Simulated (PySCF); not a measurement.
C₂H₄BFO₂, SMILES B1([C@@H](CO1)O)F. Atoms are numbered in the order given.

```xyz
10

O      1.6502    -1.1590    -0.0457
C      0.3741    -0.7552     0.3435
C     -0.8265    -0.9731    -0.6104
O     -1.3009     0.3970    -0.4890
B     -0.2121     0.7248     0.2515
F      0.1031     1.9377     0.6539
H      2.0184    -0.5112    -0.6530
H      0.1633    -1.2143     1.3243
H     -0.5222    -1.1911    -1.6459
H     -1.6065    -1.6802    -0.2889
```
Charge 0, spin multiplicity 1.

Geometry optimised at PBE0-D3(BJ)/def2-SVP. The structure was generated by enumeration; whether it is a known compound was not checked. The values are those of a single conformer.

These are HF/pcSseg-1 in PySCF values and carry that method's errors.

GIAO shieldings, no solvent; atoms listed in one row are averaged. δ = σ(ref) − σ: ¹⁷O against H2O (σ = 333.0 ppm); ¹³C against TMS (σ = 192.6 ppm); ¹¹B against BF3 (σ = 102.7 ppm); ¹⁹F against CFCl3 (σ = 238.5 ppm); ¹H against TMS (σ = 31.99 ppm), references at their B3LYP-D3(BJ)/def2-TZVP geometries, non-relativistic.

Computed chemical shifts:
```
nucleus  atoms  count  δ (ppm)
-------  -----  -----  -------
¹⁷O         O4      1    142.7
¹⁷O         O1      1      3.2
¹³C         C3      1     69.6
¹³C         C2      1     58.0
¹¹B         B5      1     18.0
¹⁹F         F6      1    -61.6
¹H         H10      1     4.57
¹H          H9      1     4.26
¹H          H8      1     4.17
¹H          H7      1     1.25
```
